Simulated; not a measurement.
Two isomers of CH9BSi2: A = `C[SiH2]B[SiH3]`, B = `B[SiH](C)[SiH3]`.

Isolated molecules relaxed with PBE0-D4/def2-TZVP; ΔE leaves out vibrations. CCSD(T)/CBS adds triple-zeta CCSD(T) − MP2 to the extrapolated MP2 energy (def2 sets, frozen cores). Functionals use def2-TZVPP. One conformer a species, not always the lowest.

(1) Which is lower in electronic energy at CCSD(T)/CBS, and by how much? (Best estimate.)

(2) Give E(B) − E(A) in kcal/mol with PBE-D4, MP2/def2-TZVPP, B2PLYP, r2SCAN-D4, CCSD(T)/def2-TZVPP, ωB97M-V, CCSD/def2-TZVPP. (Best estimate.)

Largest T1 diagnostic: 0.013.

Results:

(1) Computed: B, by 4.0 kcal/mol.

(2) The calculation gave: PBE-D4 -5.1, MP2/def2-TZVPP -4.5, B2PLYP -4.1, r2SCAN-D4 -4.6, CCSD(T)/def2-TZVPP -3.9, ωB97M-V -3.7, CCSD/def2-TZVPP -3.6. None reverses the order clearly.

In def2-TZVPP, CCSD(T) changes the Hartree–Fock value by −1.2 kcal/mol (the triples alone add −0.4 kcal/mol) and MP2 changes it by −1.8 kcal/mol.

Wall times of runs on species here (13 atoms): PBE-D4/def2-TZVPP single point (2 runs), 2.7 to 4.4 s each; PBE0-D4/def2-TZVP vibrational analysis, 2.6 min. They ran on 4 threads of Arm Neoverse N1 or Arm Neoverse V1. The hosts were shared, and the program was a development build.
